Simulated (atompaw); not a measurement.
PBE PAW (atompaw) dataset for tin, scalar-relativistic all-electron reference.

The input file (atompaw 4.2.0.5):

```
Sn 50
GGA-PBE scalarrelativistic loggrid 1500 logderivrange -3 5 201
5 5 4 0 0 0
5 0 1
5 1 3
0 0 0
c
c
c
c
v
c
c
c
v
c
c
2
2.65 2.50 2.20 1.95
y
-0.5
n
y
2.5
n
y
-0.15
n
custom rrkj gramschmidtortho besselshape
3 -0.5 troulliermartins
2.10
2.65
2.50
2.65
2.65
PWSCFOUT
UPFDX 0.0125d0 UPFXMIN -7.d0 UPFZMESH 50.d0
END
```

Command:

```bash
atompaw < Sn.input > Sn.log
```

The program printed (summary file):

```
[... start of the log left out ...]
 Total energy
   Total                    :   -12353.89178213086961
   Valence                  :     -333.14971535543481

 PAW parameters:
       lmax =            2
         rc =    2.6669774122809535
        irc =         1109
   rc_shape =    2.5094256291114654
    rc_vloc =    2.2024500578370318
    rc_core =    1.9499126970022849
   Vloc: Norm-conserving Troullier-Martins with l= 3;e=  -5.0000E-01
   Projector type: RRKJ pseudization + Gram-Schmidt ortho.
   Bessel compensation charge shape zeroed at   2.5094E+00

 Number of basis functions     5
 No.   n  nodes  l      Energy         Cp coeff         Occ
  1    5    4    0   -0.8389761E+00  0.1000000E+01  0.1000000E+01
  2  999    5    0   -0.5000000E+00 -0.4890518E-02  0.0000000E+00
  3    5    3    1   -0.3172856E+00  0.1000000E+01  0.3000000E+01
  4  999    4    1    0.2500000E+01  0.4691844E-01  0.0000000E+00
  5  999    2    2   -0.1500000E+00  0.1000000E+01  0.0000000E+00

 Eigenvalues of overlap operator (in the basis of projectors):
    1       -4.17351822E-02
    2        2.87208327E-02
    3        3.60963808E+00
    4        1.13378721E+01
    5        1.71637781E+01

The overlap operator has at least one negative eigenvalue!
It might be not positive definite...
Program is stopping.
This probably means that your projectors are too similar
or that your PAW basis is incomplete.
Advice: try to change your input parameters (f.i. : reference energies).
```

The run stopped because the overlap operator built from these waves and projectors is not positive definite.

The run took about 2.5 s on one core of a shared server CPU.
